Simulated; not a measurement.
Results of a calculation; reference values are marked as such.
Correlation energies from several functionals, in hartree. Species: Hf4+ [Xe] 4f14; Ar3+ [Ne] 3s2 3p3; Kr3+ [Ar] 3d10 4s2 4p3. Code: a radial shooting solver on a logarithmic mesh with Libxc functionals. Model: non-relativistic Kohn-Sham, exchange-only B88, spin-polarised, spherical densities, point nucleus. Every spin shell is full or empty, so the densities are truly spherical. Functionals are evaluated on that one density, not self-consistently.

functional     Hf4+      Ar3+     Kr3+
PW92        -7.1713   -1.2297  -3.0849
VWN5        -7.2014   -1.2361  -3.0996
Wigner      -3.7059  -0.71115  -1.6967
PBE         -4.1574  -0.56374  -1.6278
LYP         -3.7318  -0.62037  -1.6221
P86         -4.6786  -0.64529  -1.8542
OP (B88)    -3.6653  -0.59334  -1.5612
TPSS        -4.1571  -0.57007  -1.6311
r2SCAN      -4.2199  -0.56965  -1.6465
B95         -5.1859  -0.67698  -1.9788

Cost: 3 timed runs behind this took 0.17 to 0.38 s of wall time each, on one thread of Arm Neoverse N1. The hosts were shared, so the times are rough.
